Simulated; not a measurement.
`C[Si](Cl)(Cl)I` + HCl → `C[Si](Cl)(Cl)Cl` + HI at 500 K and 1 bar (ligand exchange at the Si–I bond).

Program: an electronic-structure code. Geometries: PBE0-D4/def2-TZVP. ΔE: electronic, gas phase. CCSD(T)/CBS adds triple-zeta CCSD(T) − MP2 to the extrapolated MP2 energy (def2 sets, frozen cores). This one scheme is used for every species. def2 core potentials past Kr. For I outer-core shells are correlated without core-valence functions, which leaves a few kJ/mol of doubt a bond.

| species | CCSD(T)/CBS energy (Eh) | H − E (kJ/mol) | S (J/(mol·K)) |
| --- | --- | --- | --- |
| `C[Si](Cl)(Cl)I` | -1546.10079 | 155.8 | 440.0 |
| HCl | -460.38127 | 32.5 | 201.9 |
| `C[Si](Cl)(Cl)Cl` | -1708.45088 | 156.5 | 409.3 |
| HI | -298.03592 | 28.6 | 221.6 |

H − E and S are ideal-gas, rigid-rotor, harmonic terms from PBE0-D4/def2-TZVP. 1 Eh = 2625.50 kJ/mol, R = 8.31446 J/(mol·K).

**Question.** By hand: ΔE, ΔH, ΔS and ΔG.

**Answer.** ΔE = (-1708.45088) + (-298.03592) − (-1546.10079) − (-460.38127) = -0.00474 Eh = -12.4 kJ/mol. Δ(H − E) = 156.5 + 28.6 − 155.8 − 32.5 = -3.2, so ΔH = -15.6 kJ/mol. ΔS = 409.3 + 221.6 − 440.0 − 201.9 = -11.0 J/(mol·K). ΔG = -15.6 − 500 × (-11.0)/1000 = -10.1 kJ/mol.

**Question.** By hand: the equilibrium constant, and the temperature at which ΔG would vanish if ΔH and ΔS stayed fixed.

**Answer.** log₁₀ K = −ΔG/(RT ln 10) = 1.1. ΔG = 0 at ΔH/ΔS = 1418 K, though so small a ΔS makes that figure unsure.

TΔS isn't small against ΔH here. A doubt of 5 kJ/mol in ΔE shifts log₁₀ K by 0.5 here. These are equilibria of isolated gas molecules and say nothing of rates. Largest T1 diagnostic: 0.009 (customary marks: 0.02 for closed shells, 0.045 for open ones).

Wall-clock times of runs on species here (2 to 8 atoms): PBE0-D4/def2-TZVP relaxation (4 runs), 0.65 to 20 s each; PBE0-D4/def2-TZVP vibrational analysis (4 runs), 1.5 to 96 s each. They ran on 2 to 4 threads of Intel Xeon Platinum 8581C (where recorded). Some hosts were shared, so the times are rough. The program was a development build.
